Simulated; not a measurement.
ClFH4Si2, SMILES `F[SiH]([SiH3])Cl`. The species carries charge 0 and has multiplicity 1.

Z-matrix (Å, degrees):
```
Si
Si 1 2.339
Cl 1 2.049 2 109.0
F 1 1.597 2 109.8 3 118.0
H 1 1.481 2 115.4 3 -120.7
H 2 1.486 1 108.3 3 61.6
H 2 1.485 1 109.2 3 -58.0
H 2 1.487 1 110.0 3 -178.7
```

Question: What are the harmonic wavenumbers in cm⁻¹ at PBE0-D4/def2-TZVP (finite differences of forces, unscaled)? (An estimate is asked.)

Answer: the program gave: 93, 114, 182, 247, 401, 498, 523, 567, 781, 811, 866, 903, 932, 935, 2222, 2236, 2237, 2244.

Question: Is this a minimum?

Answer: Yes, all 18 modes are real.

Question: Give the ideal-gas thermochemistry at 298.15 K and 1 bar (rigid rotor, harmonic oscillator; point group C1, symmetry number 1).

Answer: Zero-point energy 100.5 kJ/mol; H(298) − E = 120.4 kJ/mol; entropy 344.0 J/(mol·K), of which translation 168.0, rotation 115.1, vibration 60.8; G(298) − E = 17.9 kJ/mol. Modes under 100 cm⁻¹ are hindered rotations or soft bends, so the harmonic entropy is rough.

Wall-clock times of runs on this molecule (8 atoms): PBE0-D4/def2-TZVP relaxation, 30 s; PBE0-D4/def2-TZVP vibrational analysis, 2.4 min. They ran on 2 threads (processor not recorded). The program was a development build.
